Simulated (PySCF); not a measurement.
Isomers of C6H10ClFO.

All values: PBE0/pcSseg-1 (PySCF) at GFN2-xTB geometries, gas phase, one conformer each.

(1) Rank by the highest Hirshfeld charge on any atom, highest value first.
A. `[CH3:1][C@H:2]([F:3])[C:4]([CH3:5])([CH3:6])[C:7](=[O:8])[Cl:9]` with C1–C2–C4–C5 56°, C2–C4–C7–O8 -12°
B. `[CH3:1][O:2][C@@H:3]1[C@H:4]([Cl:5])[CH2:6][CH2:7][C@@H:8]1[F:9]` with C1–O2–C3–C4 -159°, O2–C3–C4–Cl5 49°, C3–C4–C6–C7 -37°, C4–C6–C7–C8 13°, C6–C7–C8–F9 138°
C. `[F:1][C@@H:2]1[CH2:3][C@@H:4]([Cl:5])[CH2:6][CH2:7][CH2:8][O:9]1` with F1–C2–C3–C4 -56°, C2–C3–C4–Cl5 155°, C3–C4–C6–C7 40°, C4–C6–C7–C8 36°
D. `[CH3:1][CH:2]([CH3:3])[CH2:4][C@H:5]([F:6])[C:7](=[O:8])[Cl:9]` with C1–C2–C4–C5 -70°, C2–C4–C5–F6 -62°, C4–C5–C7–O8 -81°

(2) Rank by dipole moment, highest first.
A. `[CH3:1][O:2][C@@H:3]1[C@H:4]([Cl:5])[CH2:6][CH2:7][C@@H:8]1[F:9]` with C1–O2–C3–C4 -159°, O2–C3–C4–Cl5 49°, C3–C4–C6–C7 -37°, C4–C6–C7–C8 13°, C6–C7–C8–F9 138°
B. `[CH3:1][C@H:2]([F:3])[C:4]([CH3:5])([CH3:6])[C:7](=[O:8])[Cl:9]` with C1–C2–C4–C5 56°, C2–C4–C7–O8 -12°
C. `[F:1][C@@H:2]1[CH2:3][C@@H:4]([Cl:5])[CH2:6][CH2:7][CH2:8][O:9]1` with F1–C2–C3–C4 -56°, C2–C3–C4–Cl5 155°, C3–C4–C6–C7 40°, C4–C6–C7–C8 36°
D. `[CH3:1][CH:2]([CH3:3])[CH2:4][C@H:5]([F:6])[C:7](=[O:8])[Cl:9]` with C1–C2–C4–C5 -70°, C2–C4–C5–F6 -62°, C4–C5–C7–O8 -81°
E. `[CH3:1][CH2:2][CH2:3][C@@:4]([CH3:5])([F:6])[C:7](=[O:8])[Cl:9]` with C1–C2–C3–C4 179°, C2–C3–C4–C5 -178°, C3–C4–C7–O8 59°
F. `[CH3:1][CH:2]([CH3:3])[C@H:4]([F:5])[CH2:6][C:7](=[O:8])[Cl:9]` with C1–C2–C4–F5 177°, C2–C4–C6–C7 -80°, C4–C6–C7–O8 134°

(3) Rank by the lowest Hirshfeld charge on any atom, lowest value first.
A. `[CH3:1][CH2:2][CH2:3][C@@:4]([CH3:5])([F:6])[C:7](=[O:8])[Cl:9]` with C1–C2–C3–C4 179°, C2–C3–C4–C5 -178°, C3–C4–C7–O8 59°
B. `[CH3:1][CH:2]([CH3:3])[C@@:4]([CH3:5])([F:6])[C:7](=[O:8])[Cl:9]` with C1–C2–C4–C5 177°, C2–C4–C7–O8 72°
C. `[F:1][C@@H:2]1[CH2:3][C@@H:4]([Cl:5])[CH2:6][CH2:7][CH2:8][O:9]1` with F1–C2–C3–C4 -56°, C2–C3–C4–Cl5 155°, C3–C4–C6–C7 40°, C4–C6–C7–C8 36°

## Answers

(1) A (+0.194 e), D (+0.175 e), C (+0.129 e), B (+0.060 e).

(2) D (2.83 D), E (2.49 D), C (2.19 D), A (1.94 D), F (1.64 D), B (1.44 D).

(3) A (-0.195 e), B (-0.183 e), C (-0.141 e).

All values together:

```
                      SMILES  μ (D)  HOMO (eV)  LUMO (eV)  lowest IAO charge (e)  highest IAO charge (e)  lowest Hirshfeld charge (e)  highest Hirshfeld charge (e)
       CC(C)C[C@H](F)C(=O)Cl   2.83      -8.60      -1.33             -0.420 (C)              +0.343 (C)                   -0.201 (O)                    +0.175 (C)
CO[C@@H]1[C@H](Cl)CC[C@@H]1F   1.94      -7.47       0.83             -0.388 (O)              +0.163 (H)                   -0.132 (O)                    +0.060 (C)
  CC[C@@H](C)[C@H](F)C(=O)Cl   2.70      -8.60      -1.30             -0.426 (C)              +0.340 (C)                   -0.199 (O)                    +0.176 (C)
    F[C@@H]1C[C@@H](Cl)CCCO1   2.19      -8.13       0.46             -0.380 (O)              +0.346 (C)                   -0.141 (O)                    +0.129 (C)
     C[C@H](F)C(C)(C)C(=O)Cl   1.44      -8.53      -1.17             -0.441 (C)              +0.362 (C)                   -0.186 (O)                    +0.194 (C)
     CC(C)[C@@](C)(F)C(=O)Cl   2.57      -8.44      -1.31             -0.430 (C)              +0.336 (C)                   -0.183 (O)                    +0.180 (C)
       CC[C@@](C)(CF)C(=O)Cl   1.58      -8.56      -1.18             -0.423 (C)              +0.360 (C)                   -0.189 (O)                    +0.194 (C)
       CC(C)[C@H](F)CC(=O)Cl   1.64      -8.71      -1.29             -0.428 (C)              +0.369 (C)                   -0.194 (O)                    +0.195 (C)
       CCC[C@@](C)(F)C(=O)Cl   2.49      -8.51      -1.26             -0.429 (C)              +0.337 (C)                   -0.195 (O)                    +0.177 (C)
```

Conformers: `[CH3:1][CH:2]([CH3:3])[CH2:4][C@H:5]([F:6])[C:7](=[O:8])[Cl:9]` with C1–C2–C4–C5 -70°, C2–C4–C5–F6 -62°, C4–C5–C7–O8 -81°; `[CH3:1][O:2][C@@H:3]1[C@H:4]([Cl:5])[CH2:6][CH2:7][C@@H:8]1[F:9]` with C1–O2–C3–C4 -159°, O2–C3–C4–Cl5 49°, C3–C4–C6–C7 -37°, C4–C6–C7–C8 13°, C6–C7–C8–F9 138°; `[CH3:1][CH2:2][C@@H:3]([CH3:4])[C@H:5]([F:6])[C:7](=[O:8])[Cl:9]` with C1–C2–C3–C4 172°, C2–C3–C5–F6 -63°, C3–C5–C7–O8 -64°; `[F:1][C@@H:2]1[CH2:3][C@@H:4]([Cl:5])[CH2:6][CH2:7][CH2:8][O:9]1` with F1–C2–C3–C4 -56°, C2–C3–C4–Cl5 155°, C3–C4–C6–C7 40°, C4–C6–C7–C8 36°; `[CH3:1][C@H:2]([F:3])[C:4]([CH3:5])([CH3:6])[C:7](=[O:8])[Cl:9]` with C1–C2–C4–C5 56°, C2–C4–C7–O8 -12°; `[CH3:1][CH:2]([CH3:3])[C@@:4]([CH3:5])([F:6])[C:7](=[O:8])[Cl:9]` with C1–C2–C4–C5 177°, C2–C4–C7–O8 72°; `[CH3:1][CH2:2][C@@:3]([CH3:4])([CH2:5][F:6])[C:7](=[O:8])[Cl:9]` with C1–C2–C3–C4 177°, C2–C3–C5–F6 -55°, C2–C3–C7–O8 -122°; `[CH3:1][CH:2]([CH3:3])[C@H:4]([F:5])[CH2:6][C:7](=[O:8])[Cl:9]` with C1–C2–C4–F5 177°, C2–C4–C6–C7 -80°, C4–C6–C7–O8 134°; `[CH3:1][CH2:2][CH2:3][C@@:4]([CH3:5])([F:6])[C:7](=[O:8])[Cl:9]` with C1–C2–C3–C4 179°, C2–C3–C4–C5 -178°, C3–C4–C7–O8 59°.

Run times: 9 timed runs behind this (PBE0/pcSseg-1 NMR shielding; inputs of 19 atoms) took 31 s to 1.8 min of wall time each (median 62 s), on one thread of various Arm Neoverse and Intel Xeon processors (where recorded). Some hosts were shared with other jobs.
